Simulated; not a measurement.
The gradient vanishes at this geometry of TaH4 (point group C4v).

```xyz
5

Ta     0.0000     0.0000     0.6505
H      1.5564     0.0000    -0.1626
H      0.0000     1.5564    -0.1626
H     -1.5564     0.0000    -0.1626
H      0.0000    -1.5564    -0.1626
```
Charge 0, spin multiplicity 2.

Problem. Is this stationary point a minimum or a saddle point for PBE0-D3(BJ)/def2-TZVP with def2 ECPs, unrestricted? Give the evidence from the Hessian.

Solution. Saddle of order 2, 122i, 122i cm⁻¹. Harmonic wavenumbers (cm⁻¹): 122i, 122i, 707, 775, 834, 1849, 1879, 1879, 1933. The lowest imaginary mode moves mainly H3, H5, H4, H2. Stepping along it and relaxing lowers the energy by 17.5 kcal/mol: the bonds are kept, in a shape that is tetrahedral (that point against this one: sorted bond angles differing by up to 33°), and the point group is then D2d (minimum). The finite-difference Hessian keeps the D3 coordination weights fixed. At the final point <S²> = 0.76. Spin–orbit coupling is left out, which matters for heavy atoms. The multiplicity was held at 2; other spin states were not compared, and one may lie lower.
